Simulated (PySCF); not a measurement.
CH3BO, neutral, multiplicity 1. Atoms are numbered in the order given.

```xyz
6

B      0.0000     0.0000    -1.3296
H     -1.0163    -0.5868    -1.6486
H      0.0000     1.1735    -1.6486
H      1.0163    -0.5868    -1.6486
O      0.0000     0.0000     1.3182
C      0.0000     0.0000     0.1747
```

Geometry: PBE-D3(BJ)/def2-TZVP. The isomer is the one that the SMILES or the coordinates give; other isomers of the formula were not compared.

Method: PBE0/pcSseg-2 in PySCF.

GIAO shieldings, no solvent; atoms alike by connectivity are averaged. δ = σ(ref) − σ: ¹¹B against BF3 (σ = 88.8 ppm); ¹H against TMS (σ = 31.54 ppm); ¹⁷O against H2O (σ = 327.8 ppm); ¹³C against TMS (σ = 186.1 ppm), references at their B3LYP-D3(BJ)/def2-TZVP geometries, non-relativistic.

| atoms | nucleus | count | δ (ppm) |
|---|---|---|---|
| B1 | ¹¹B | 1 | -72.2 |
| H2, H3, H4 | ¹H | 3 | ___ |
| O5 | ¹⁷O | 1 | ___ |
| C6 | ¹³C | 1 | 203.4 |

**Question.** What belongs in the gaps? (The exact figures need the calculation; the answer reports its results.)

**Answer.** 
- O5, δ (ppm): 370.6
- H2, H3, H4, δ (ppm): 1.66
